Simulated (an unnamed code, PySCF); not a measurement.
Complex: HF (SMILES F) (first 2 atoms) with C3H6O (SMILES CC(C)=O); geometry from B3LYP-D3(BJ)/def2-TZVP, rigid monomers moved along the line of their centres of mass till H2···O6 is 1.48 Å.
(charge 0, multiplicity 1):
| atom | x (Å) | y (Å) | z (Å) |
|---|---|---|---|
| F | 0.5477 | -0.2664 | 0.3699 |
| H | -0.0277 | -0.2993 | 1.1296 |
| C | 1.3535 | 0.0317 | 3.3938 |
| C | -0.1308 | -0.2111 | 3.4210 |
| C | -0.7949 | -0.2824 | 4.7683 |
| O | -0.7850 | -0.3439 | 2.4012 |
| H | 1.5447 | 1.0614 | 3.7100 |
| H | 1.8600 | -0.6178 | 4.1104 |
| H | 1.7554 | -0.1147 | 2.3944 |
| H | -1.8763 | -0.2996 | 4.6586 |
| H | -0.4674 | -1.1922 | 5.2793 |
| H | -0.4886 | 0.5589 | 5.3934 |

Interaction energies are E(AB) − E(A) − E(B) at the monomers' geometry in the complex; basis-set methods are counterpoise corrected.

Programs: the unnamed code with Gaussian orbitals; PySCF for the dispersion terms.

Problem. What interaction energy does PBE-D4/def2-TZVPPD give?

Solution. -494 meV

Problem. Predict the interaction energy from wB97X-V/def2-TZVPPD.

Solution. -479 meV

Problem. What is the computed interaction energy (PBE/def2-TZVPPD)?

Solution. -462 meV
